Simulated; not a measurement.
Reactions of `C[O][In]([OH])[OH]`.

Program: an electronic-structure code. Geometries: PBE0-D4/def2-TZVP. ΔE: electronic, gas phase. CCSD(T)/CBS adds triple-zeta CCSD(T) − MP2 to the extrapolated MP2 energy (def2 sets, frozen cores). This one scheme is used for every species. Functionals use def2-TZVPP. Elements past krypton have def2 core potentials. For Br, In, Sn, Ti outer-core shells are correlated without core-valence functions, which leaves a few kJ/mol of doubt a bond. Scalar relativity is left out up to krypton. Each species was taken in one conformer, which may not be the lowest.

```tsv
reaction	PBE-D4 (kJ/mol)	ωB97M-V (kJ/mol)	CCSD/CBS(def2) (kJ/mol)	CCSD(T)/CBS(def2) (kJ/mol)
`C[O][In]([OH])[OH]` + `[OH][Ti]([F])([SH])[Cl]` → `C[O][Ti]([F])([SH])[Cl]` + `[OH][In]([OH])[OH]`	-31	-29	-30	-33
`C[O][In]([OH])[OH]` + `N=C(O)Cl` → `COC(=N)Cl` + `[OH][In]([OH])[OH]`	0	-3	-3	-4
`C[O][In]([OH])[OH]` + `S[Si]Br` → `[OH][In]([OH])[SH]` + `CO[Si]Br`	-111	-127	-122	-118
`C[O][In]([OH])[OH]` + `NB(S)O[SiH3]` → `[OH][In]([OH])[O][SiH3]` + `COB(N)S`	-15	-20	-20	-20
`C[O][In]([OH])[OH]` + `FCS[SiH3]` → `[OH][In]([OH])[F]` + `COCS[SiH3]`	-60	-61	-58	-59
`C[O][In]([OH])[OH]` + `O[SiH](Br)O[SiH3]` → `[OH][In]([OH])[Br]` + `CO[SiH](O)O[SiH3]`	-116	-131	-130	-126
`C[O][In]([OH])[OH]` + `O[SiH2]CCl` → `[OH][In]([OH])[Cl]` + `COC[SiH2]O`	-67	-73	-65	-63
`C[O][In]([OH])[OH]` + H₂O → `[OH][In]([OH])[OH]` + CH₃OH	-7	-9	-5	-4
`C[O][In]([OH])[OH]` + `C=C[SiH2]N` → `[OH][InH][OH]` + `C=C[SiH](N)OC`	-102	-116	-108	-105
`C[O][In]([OH])[OH]` + `[Cl][Sn][Br]` → `C[O][In]([OH])[Br]` + `[OH][Sn][Cl]`	-25	-31	-29	-30
```

Largest T1 diagnostic: 0.025, for `[OH][Ti]([F])([SH])[Cl]`, so its coupled-cluster energy is less sure.

Wall times of runs on species here (3 to 15 atoms): PBE-D4/def2-TZVPP single point (29 runs), 0.25 to 19 s each on 2 to 4 threads, plus one NVIDIA H100 GPU for 3 of the runs; PBE0-D4/def2-TZVP vibrational analysis (20 runs), 0.8 s to 5.3 min each on 2 to 4 threads, plus one NVIDIA H100 GPU for one of the runs. They ran on various AMD EPYC and Arm Neoverse processors (where recorded). Some hosts and some GPUs were shared, so the times are rough. The program was a development build.
